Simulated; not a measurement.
Values are calculated unless marked as measured or tabulated.
Species: Es90+. Configuration: [He] 2s2 2p5. Code: a radial shooting solver on a logarithmic mesh with Libxc functionals. Model: non-relativistic Kohn-Sham, LB94 model potential, spin-polarised, spherical densities, point nucleus; open shells are filled with parallel spins first (spin-orbit coupling, left out, can overturn this in heavy ions); relativity is left out, which matters for an element this heavy.

Unscreened Slater integrals over Kohn-Sham orbitals (cm^-1). They are taken over the spin-up orbitals.

F0(2p,2p): 3792500
F2(2p,2p): 1826800
F0(2p,2s): 3403200
G1(2p,2s): 1872300
F0(2p,1s): 5094400
G1(2p,1s): 1027800
F0(2s,2s): 3166000
F0(2s,1s): 4422000
G0(2s,1s): 449250
F0(1s,1s): 1.3506e+07

Derived for the open shells (J is the average intra-shell exchange parameter used in DFT+U). 2p: J = F2/5 = 365400 cm^-1.

Timing: the calculation behind this took 0.08 s of wall time on one thread (processor not recorded).
